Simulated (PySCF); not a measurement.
C3H5N3, SMILES N#C/N=C\CN. Atoms are numbered in the order given.

```xyz
11

N      2.4544    -0.7118     0.6289
C      1.6270    -0.3755    -0.1206
N      0.7650    -0.0327    -1.0818
C     -0.3987     0.4369    -0.8172
C     -1.0341     0.6297     0.5352
N     -2.2821    -0.1074     0.6763
H     -1.0292     0.6776    -1.6887
H     -1.2349     1.7060     0.6810
H     -0.3300     0.3260     1.3266
H     -2.9907     0.2120     0.0162
H     -2.1413    -1.1047     0.5172
```
Charge 0, spin multiplicity 1.

Coordinates come from a B3LYP-D3(BJ)/def2-SVP optimisation. The structure was generated by enumeration; whether it is a known compound was not checked. Other conformers were not sampled.

Level of theory: HF/def2-TZVP (PySCF).

Atomic charges (e):

| atom | IAO | Mulliken | meta-Löwdin |
|---|---|---|---|
| N1 | -0.33 | -0.24 | -0.30 |
| C2 | 0.27 | 0.24 | 0.22 |
| N3 | -0.33 | -0.41 | -0.30 |
| C4 | 0.15 | 0.09 | 0.17 |
| C5 | -0.13 | -0.01 | -0.07 |
| N6 | -0.58 | -0.56 | -0.51 |
| H7 | 0.15 | 0.14 | 0.12 |
| H8 | 0.15 | 0.13 | 0.12 |
| H9 | 0.15 | 0.15 | 0.12 |
| H10 | 0.25 | 0.23 | 0.21 |
| H11 | 0.25 | 0.24 | 0.22 |

Computed Mayer and Wiberg (Löwdin basis) orders of the bonds:
```csv
bond,Mayer,Wiberg
N1–C2,2.96,3.29
C2–N3,1.12,1.58
N3–C4,1.81,2.13
C4–C5,0.98,1.23
C5–N6,0.93,1.44
C4–H7,0.96,0.85
C5–H8,0.97,0.85
C5–H9,0.98,0.85
N6–H10,0.94,0.96
N6–H11,0.94,0.96
```
